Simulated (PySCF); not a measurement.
C₃H₅AlS.
Bonds: C1–C2 (triple), C2–C3, C3–S4, S4–Al5. Hydrogens: H6 on C1; H7, H8 on C3; H9, H10 on Al5.

Torsions of this conformer, `[CH:1]#[C:2][CH2:3][S:4][AlH2:5]`: C2–C3–S4–Al5 3°.

The closed-shell ground state was solved at several levels (PySCF, density fitting, gas phase, non-relativistic). Geometry: PBE0-D3(BJ)/def2-SVP, one conformer, isolated molecule.

| level | basis functions | HOMO (eV) | LUMO (eV) | gap (eV) | dipole (D) |
| --- | --- | --- | --- | --- | --- |
| PBE0/6-311+G(2d,p) | 181 | -6.70 | -1.43 | 5.27 | 3.32 |
| PBE0/6-31G* | 88 | -6.56 | -1.22 | 5.34 | 3.56 |
| PBE0/def2-TZVP | 197 | -6.70 | -1.36 | 5.34 | 3.31 |
| PBE0/pcSseg-0 | 63 | -6.84 | -1.71 | 5.13 | 3.46 |
| B3LYP/def2-TZVP | 197 | -6.46 | -1.55 | 4.91 | 3.26 |
| PBE0/def2-SVP | 103 | -6.63 | -1.33 | 5.30 | 3.31 |
| B3LYP/cc-pVTZ | 228 | -6.45 | -1.54 | 4.91 | 3.28 |
| B3LYP/6-31G* | 88 | -6.28 | -1.36 | 4.92 | 3.54 |
| PBE0/aug-cc-pVDZ | 168 | -6.69 | -1.43 | 5.26 | 3.34 |
| PBE0/cc-pVTZ | 228 | -6.69 | -1.34 | 5.35 | 3.33 |
| PBE0/IGLO-III | 243 | -6.65 | -1.34 | 5.31 | 3.22 |

(1) Estimate the row for PBE0/cc-pVDZ, a basis of 103 functions; the other rows only guide the guess.

(2) How much does the basis alone move the frontier levels among the 9 PBE0 rows (the withheld one included)?

(3) How far do the dipole and the HOMO energy spread over the levels?

## Answers

(1) HOMO -6.58 eV, LUMO -1.27 eV, gap 5.31 eV, dipole 3.35 D.

(2) The HOMO by 0.28 eV and the LUMO by 0.49 eV. By rising basis size (HOMO, LUMO in eV): pcSseg-0 -6.84, -1.71; 6-31G* -6.56, -1.22; def2-SVP -6.63, -1.33; cc-pVDZ -6.58, -1.27; aug-cc-pVDZ -6.69, -1.43; 6-311+G(2d,p) -6.70, -1.43; def2-TZVP -6.70, -1.36; cc-pVTZ -6.69, -1.34; IGLO-III -6.65, -1.34.

(3) The dipole runs from 3.22 to 3.56 D (mean 3.36 D) and the HOMO from -6.84 to -6.28 eV.

Timing: 12 timed runs behind this (inputs of 10 atoms) took 5.1 to 28 s of wall time each (median 18 s), on one thread of Arm Neoverse V1. Among them: PBE0/pcSseg-0 NMR shielding, 5.1 s; PBE0/6-31G* NMR shielding, 7.4 s; PBE0/cc-pVDZ NMR shielding, 9.1 s; PBE0/def2-TZVP NMR shielding, 22 s; PBE0/IGLO-III NMR shielding, 28 s; PBE0/cc-pVTZ NMR shielding, 28 s. The times give a sense of scale, and aren't a controlled comparison. The hosts were shared with other jobs.
